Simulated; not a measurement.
Program: an electronic-structure code.

The input (input.yaml):

```yaml
crystal:
  periodic: [false, false, false]
  atoms:
    - { symbol: B, position_ang: [0.029742, -1.1993, -0.373785] }
    - { symbol: O, position_ang: [0.47419, -1.024543, 0.907649] }
    - { symbol: H, position_ang: [0.388411, -0.146695, 1.249464] }
    - { symbol: O, position_ang: [0.13144, -2.428738, -0.931741] }
    - { symbol: H, position_ang: [0.519641, -3.053898, -0.337124] }
    - { symbol: O, position_ang: [-0.510584, -0.20763, -1.12941] }
    - { symbol: H, position_ang: [-0.562412, 0.632966, -0.700739] }
    - { symbol: P, position_ang: [0.009502, 2.884718, 1.473493] }
    - { symbol: H, position_ang: [-0.747187, 3.280734, 2.58257] }
    - { symbol: H, position_ang: [-0.354424, 3.953156, 0.645579] }
    - { symbol: H, position_ang: [1.22418, 3.429029, 1.906643] }
basis:
  gaussian: { orbitals: "6-31G*" }
hamiltonian:
  xc: hf
neb:
  order_check: false
  images: 9
  f_tol: 0.03
  max_iterations: 8
  optimiser: fire
  climbing: immediate
  final_atoms:
    - { symbol: B, position_ang: [0.029742, -1.1993, -0.373785] }
    - { symbol: O, position_ang: [0.47419, -1.024543, 0.907649] }
    - { symbol: H, position_ang: [0.388411, -0.146695, 1.249464] }
    - { symbol: O, position_ang: [0.13144, -2.428738, -0.931741] }
    - { symbol: H, position_ang: [0.519641, -3.053898, -0.337124] }
    - { symbol: O, position_ang: [-0.510584, -0.20763, -1.12941] }
    - { symbol: H, position_ang: [-0.562412, 0.632966, -0.700739] }
    - { symbol: P, position_ang: [0.009502, 2.884718, 1.473493] }
    - { symbol: H, position_ang: [-0.747187, 3.280734, 2.58257] }
    - { symbol: H, position_ang: [-0.354424, 3.953156, 0.645579] }
    - { symbol: H, position_ang: [1.22418, 3.429029, 1.906643] }
  initial_path: idpp
```

Run as:

```bash
$ dft run input.yaml --threads 1 --pin off --max-ram 2048MiB --backend cpu --events-out ev --progress --plain --runs-dir out
```

Task: What does the program answer?

Result: The input was rejected before any iteration.

```
Error: invalid value for `neb.final_atoms`: is identical to crystal.atoms — the two endpoints must differ for a path to exist
```

The run behind this (11 atoms in its input) lasted 0.03 s of wall time on one thread of Arm Neoverse V1. The host was shared with other jobs. The program was a development build.
